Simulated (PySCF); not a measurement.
Isomers of C5H4OS.

All values: PBE0/pcSseg-1 (PySCF) at PBE0-D3(BJ)/def2-SVP geometries, gas phase, one conformer each.

Question: Rank by the lowest Hirshfeld charge on any atom, lowest value first.
A. `[O:1]=[CH:2][c:3]1[cH:4][cH:5][cH:6][s:7]1` with O1–C2–C3–C4 0°
B. `o1ccc(=S)cc1` (4H-pyran-4-thione)
C. `O=c1ccscc1` (4H-thiopyran-4-one)

Answer: C (-0.274 e), A (-0.231 e), B (-0.211 e).

Question: Rank by HOMO energy, highest first.
A. 4H-pyran-4-thione, `S=c1ccocc1`
B. `[O:1]=[CH:2][c:3]1[cH:4][cH:5][cH:6][s:7]1` with O1–C2–C3–C4 0°
C. `O=c1ccscc1` (4H-thiopyran-4-one)

Answer: A (-6.07 eV), C (-7.05 eV), B (-7.46 eV).

Question: Rank by the lowest IAO charge on any atom, lowest value first.
A. 4H-thiopyran-4-one, `c1c(ccsc1)=O`
B. `[O:1]=[CH:2][c:3]1[cH:4][cH:5][cH:6][s:7]1` with O1–C2–C3–C4 0°
C. 4H-pyran-4-thione, `S=c1ccocc1`

Answer: A (-0.459 e), B (-0.400 e), C (-0.228 e).

All values together:

| SMILES | μ (D) | HOMO (eV) | LUMO (eV) | lowest IAO charge (e) | highest IAO charge (e) | lowest Hirshfeld charge (e) | highest Hirshfeld charge (e) |
| --- | --- | --- | --- | --- | --- | --- | --- |
| S=c1ccocc1 | 4.45 | -6.07 | -2.12 | -0.228 (O) | +0.183 (H) | -0.211 (S) | +0.075 (H) |
| O=c1ccscc1 | 3.89 | -7.05 | -1.64 | -0.459 (O) | +0.345 (S) | -0.274 (O) | +0.121 (S) |
| O=Cc1cccs1 | 3.39 | -7.46 | -2.04 | -0.400 (O) | +0.366 (S) | -0.231 (O) | +0.125 (S) |
| O=Cc1ccsc1 | 3.18 | -7.44 | -1.80 | -0.401 (O) | +0.394 (S) | -0.232 (O) | +0.138 (S) |

Conformers: `[O:1]=[CH:2][c:3]1[cH:4][cH:5][cH:6][s:7]1` with O1–C2–C3–C4 0°; `[O:1]=[CH:2][c:3]1[cH:4][cH:5][s:6][cH:7]1` with O1–C2–C3–C4 179°.

Cost: 4 timed runs behind this (PBE0/pcSseg-1 NMR shielding; inputs of 11 atoms) took 12 to 22 s of wall time each, on one thread (processor not recorded).
